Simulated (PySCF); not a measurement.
## Identify the compound

Molecular formula: C$_{8}$H$_{12}$O. Simulated spectra:

$^{1}$H NMR (400 MHz, computed): δ 3.48 (s, 3H), 3.37 (s, 2H), 2.65 (m, 1H), 2.13 (m, 2H), 1.90 (m, 2H), 1.68 (m, 2H).

$^{13}$C{$^{1}$H} NMR (computed): δ 80.0 (CH2), 61.7 (CH3), 49.9 (C), 41.1 (CH2), 33.6 (CH), 18.3 (CH).

Computational details: GFN2-xTB geometry, shieldings: GIAO PBE0/pcSseg-1, in PySCF (a single conformation, in vacuum, rapidly exchanging positions averaged, relativity neglected).

δ = σ(ref) − σ, references computed at the same level: $^{1}$H and $^{13}$C vs TMS.

Q: Which candidate is it?
A. COC[C@]12C[C@@H]3[C@H](C1)[C@@H]32
B. CC(C)C1=CC(=O)CC1
C. C[C@@]12CC[C@@H](CC1=O)C2
D. C=C(C)C1=C(COC)C1
E. CC(C)(C)c1ccoc1

A: A. 

1. Rings plus π bonds: 3 (3 rings in the answer).
2. 6 carbon signals for 8 carbons: some carbons are equivalent by symmetry or fast rotation.
3. Carbon types of the structure: 1 × C, 3 × CH, 3 × CH2, 1 × CH3, which accounts for all hydrogens.
4. δC 80.0: sp3 CH2 bonded to O; deshielded by the electronegative neighbour.
5. δC 61.7: methyl carbon bonded to O; deshielded by the electronegative neighbour.
6. δC 49.9: quaternary sp3 carbon in a ring; aliphatic region, no heteroatom directly attached.
7. δC 33.6, 18.3: three-membered-ring carbon.
8. δH 3.37: hydrogen on an sp3 CH2 bonded to O; its carbon carries O, an electronegative neighbour.

The others: CC(C)C1=CC(=O)CC1 would give 7 carbon signals, not 6; C=C(C)C1=C(COC)C1 would give 8 carbon signals, not 6; CC(C)(C)c1ccoc1 would give 4 signals for carbon-bound and other non-exchanging H, not 6; C[C@@]12CC[C@@H](CC1=O)C2 would give 8 carbon signals, not 6.

Shifts are as computed. Against solution values, carbons near 30 ppm lie about +3 ppm off and those near 130 ppm about +5 ppm. Of 1211 compounds with measured shifts, 218 miss one by over three times the rms of a fit or turn the order of signals round; such compounds aren't used in these exercises. No couplings were computed; multiplicities are counted from neighbouring protons, with m where these are inequivalent, close in shift, in a saturated or five-membered ring or joined by F or P, and br s for small geminal =CH2 splittings.

Cost: 5 timed runs behind this (PBE0/pcSseg-1 NMR shielding; inputs of 21 atoms) took 40 to 87 s of wall time each (median 69 s), on one thread of Arm Neoverse N1 (where recorded). Some hosts were shared with other jobs.
